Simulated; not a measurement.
Geometry optimisation, DFT PBE-D3(BJ), scalar-relativistic, plane waves, PAW.

Input:

```yaml
crystal:
  lattice:
    - [0.0, 5.43, 5.43]
    - [5.43, 0.0, 5.43]
    - [5.43, 5.43, 0.0]
  atoms:
    - { symbol: Si, position: [0.0, 0.0, 0.0] }
    - { symbol: Si, position: [0.125, 0.125, 0.125] }
    - { symbol: Si, position: [0.0, 0.0, 0.5] }
    - { symbol: Si, position: [0.125, 0.125, 0.625] }
    - { symbol: Si, position: [0.0, 0.5, 0.0] }
    - { symbol: Si, position: [0.125, 0.625, 0.125] }
    - { symbol: Si, position: [0.0, 0.5, 0.5] }
    - { symbol: Si, position: [0.125, 0.625, 0.625] }
    - { symbol: Si, position: [0.5, 0.0, 0.0] }
    - { symbol: Si, position: [0.625, 0.125, 0.125] }
    - { symbol: Si, position: [0.5, 0.0, 0.5] }
    - { symbol: Si, position: [0.625, 0.125, 0.625] }
    - { symbol: Si, position: [0.5, 0.5, 0.0] }
    - { symbol: Si, position: [0.625, 0.625, 0.125] }
    - { symbol: Si, position: [0.5, 0.5, 0.5] }
    - { symbol: Si, position: [0.625, 0.625, 0.625] }
    - { symbol: F, position: [0.36050002, 0.87728921, 0.88559475] }
total_charge: -1
basis:
  ecutwfc: 420.0
kpoints:
  mp_grid: { grid: [2, 2, 2] }
hamiltonian:
  xc: pbe
  dispersion: d3bj
  pseudopotentials: { kind: paw, paw: { folder: soft_1 } }
scf:
  occupations: { method: fermi_dirac, width: 0.02 }
  lower_state_search: "off"
relax:
  f_tol: 0.03
  max_steps: 60
  adjacent_minimum: "off"
```

Run as:

```bash
$ dft run input.yaml --threads 1 --pin off --max-ram 3072MiB --backend cpu --events-out ev --progress --plain --runs-dir out
```

**Question.** Where does it end, and by what steps?

**Answer.** The run converged. Limits of this set-up: charged cell in a uniform background, uncorrected. After 3 steps the energy has fallen by 0.034 eV; F17 moved furthest, 0.09 Å.

```tsv
step	energy less start (eV)	largest force component (eV/Å)	accepted
0	0.0000	0.261	yes
1	-0.0294	0.077	yes
2	-0.0324	0.037	yes
3	-0.0343	0.004	yes
```

```xyz
17
Lattice="0.0000 5.4300 5.4300 5.4300 0.0000 5.4300 5.4300 5.4300 0.0000" Properties=species:S:1:pos:R:3
Si 0.006 -0.003 -0.006
Si 1.372 1.357 1.354
Si 2.731 2.702 0.008
Si 4.076 4.061 1.354
Si 2.732 0.011 2.699
Si 4.076 1.357 4.058
Si 5.423 2.702 2.699
Si 6.792 4.071 4.068
Si 0.008 2.718 2.715
Si 1.359 4.072 4.071
Si 2.714 5.424 2.716
Si 4.077 6.786 4.078
Si 2.715 2.718 5.422
Si 4.077 4.081 6.783
Si 5.423 5.440 5.437
Si 6.782 6.786 6.783
F 9.508 6.785 6.782
```

The run took 31 s on 1 thread of Arm Neoverse V1, on a shared host, peak memory 0.53 GiB.
